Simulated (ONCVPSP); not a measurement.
**neptunium: variants of one ONCV potential**

Base potential:

- Element: Np (Z = 93)
- Generator: ONCVPSP 4.0.1
- Type: optimised norm-conserving Vanderbilt (ONCV)
- Functional: BLYP
- Relativity: fully relativistic
- Frozen core: [Xe] 4f14 5d10
- Valence charge: 15
- Reference configuration: 5f4 6s2 6p6 6d1 7s2
- Partial waves: 6s+7s: rc 2.50 bohr, ncon 4, nbas 7, qcut 4.5 1/bohr, 2 projectors; 6p: rc 2.35 bohr, ncon 4, nbas 8, qcut 5 1/bohr, 2 projectors, debl 2.6 Ha; 6d: rc 3.75 bohr, ncon 4, nbas 9, qcut 4.3 1/bohr, 2 projectors, debl 3.2 Ha; 5f: rc 1.35 bohr, ncon 5, nbas 8, qcut 7 1/bohr, 2 projectors, debl 3.4 Ha
- Local potential: polynomial inside 0.95 bohr (lpopt 3, dvloc0 0 Ha)
- Core correction: Teter function, fcfact 2.75, rcfact 1.5

Open shells are filled in proportion to 2j + 1.

Cutoffs, loose and tight: the cutoffs (Ha) at which the residual kinetic energy of the hardest occupied pseudo-wave falls to 1 and 0.1 mHa per electron. They do not see the model core or the augmentation charge, which bear on the density cutoff. Test errors are all-electron minus pseudo excitation energies from the reference, over the configurations 5f4 6s2 6p6 6d1 7s1; 5f4 6s2 6p6 6d1 7s0; 5f4 6s2 6p6 6d0 7s0; 5f4 6s2 6p6 6d1 7s0 7p2. A dash means not determined; rows that change the core or the reference have their own tests. The largest error is taken over the tests solved by every variant that gives reliable tests at all: 5f4 6s2 6p6 6d1 7s0; 5f4 6s2 6p6 6d1 7s0 7p2; 5f4 6s2 6p6 6d1 7s1.

A true bound ghost makes a file unfit for plane-wave use even where its test errors are small: the radial tests pick states by their node count and pass the ghost by.

| change | outcome | cutoff, loose | cutoff, tight | bound ghosts | GHOST(+) flags above zero | largest test error (meV) |
| --- | --- | --- | --- | --- | --- | --- |
| base | generated | 137 Ha | 150 Ha | s, p3/2, p1/2, f5/2 | d5/2, f7/2, d3/2, f5/2 | -5.9 |
| all radii but the core radius scaled by about 0.84 (s 2.10, p 1.96, d 3.14, f 1.14 bohr); local potential polynomial inside 0.80 bohr (lpopt 3, dvloc0 0 Ha) | generated | 184 Ha | 207 Ha | s, p3/2, d5/2, f7/2, p1/2, d3/2, f5/2 | s | -2.3 |
| core correction Teter function, parameters optimised by the program | generated | 137 Ha | 150 Ha | s, p3/2, p1/2, f5/2 | d5/2, f7/2, d3/2, f5/2 | -37 |
| core correction Teter function, fcfact 7.4, rcfact 1.5 | generated | 137 Ha | 150 Ha | s, p3/2, p1/2, f5/2 | d5/2, f7/2, d3/2, f5/2 | -10.0 |
| scalar-relativistic | generated | 136 Ha | 150 Ha | s, p | d, f | -16 |
| core correction Teter function, fcfact 2.75, rcfact 1.64 | generated | 137 Ha | 150 Ha | s, p3/2, p1/2, f5/2 | d5/2, f7/2, d3/2, f5/2 | -11 |
| p: qcut 4.9 | generated | 137 Ha | 150 Ha | s, p3/2, p1/2, f5/2 | d5/2, f7/2, d3/2, f5/2 | -5.9 |
| f: nproj 0; local potential the f channel | failed: oncvpsp_r: lschvkbb convergence ERROR, n= 4 l= 3 | – | – | – | – | – |

Cost: 8 timed runs behind this (1 unconverged or failed) lasted 3.4 to 14 s of wall time each (median 11 s), on one thread (processor not recorded).
